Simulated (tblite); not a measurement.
Question: Give a GFN2-xTB geometry of `C(=N/C)/[C@@](NC)([SiH2]C)C`.

Answer: 
```xyz
25
C6H16N2Si angstrom
C     -2.1047    1.9173   -0.4788
N     -1.5248    0.9294   -1.3425
C     -0.6773    0.0697   -0.9909
C      0.0123   -0.2394    0.3041
C     -0.8810   -0.1393    1.5482
N      0.6128   -1.5683    0.1582
C     -0.3189   -2.6760    0.0419
Si     1.5345    0.9492    0.3968
C      2.5517    0.7653   -1.1856
H     -2.5055    2.7039   -1.1205
H     -1.3948    2.3609    0.2248
H     -2.9355    1.4881    0.0854
H     -0.3275   -0.5650   -1.8020
H     -1.8405   -0.6290    1.3841
H     -1.0640    0.8919    1.8336
H     -0.3825   -0.6299    2.3849
H      1.2289   -1.7504    0.9451
H     -0.8801   -2.8853    0.9628
H     -1.0326   -2.4644   -0.7526
H      0.2440   -3.5707   -0.2257
H      2.3115    0.5489    1.5804
H      1.0831    2.3330    0.5916
H      3.4899    1.3049   -1.1066
H      2.0128    1.1573   -2.0431
H      2.7773   -0.2779   -1.3844
```

Any rigid rotation of these coordinates is as good. Atoms count from 1 in this order. The 2 C–C bonds span 1.499 Å (C3–C4, drawn single) to 1.535 Å (C4–C5, drawn single), a spread of 0.036 Å. N6 (secondary amine nitrogen) is pyramidal (angles 115.9°, 109.5° and 108.3°, sum 333.7°, 0.39 Å off the plane of its three neighbours). Si8 (SiH2 silicon) is tetrahedral (angles from 106.7° to 111.6°). N2 (imine nitrogen) is bent (angle 125.1°).

Bonds between heavy atoms (Å): C1–N2 1.435, N2=C3 1.257, C3–C4 1.499, C4–C5 1.535, C4–N6 1.466, N6–C7 1.452, C4–Si8 1.934, Si8–C9 1.890.

Computed geometry: GFN2-xTB, gas phase.

Point group: C1 (no symmetry element, even within 0.4 Å). Its GFN2-xTB frequencies are all real (lowest 41 cm⁻¹). One conformer, not necessarily the lowest (N2–C3–C4–C5 40°, C3–C4–N6–C7 -67°, C3–C4–Si8–C9 -53°).

Wall-clock times with 25 atoms in the input: GFN2-xTB geometry optimisation, 0.85 s; GFN2-xTB harmonic vibrations run, 1.4 s. They ran on one thread of Arm Neoverse V1. The times give a sense of scale, and aren't a controlled comparison. The hosts were shared, so the times are rough.
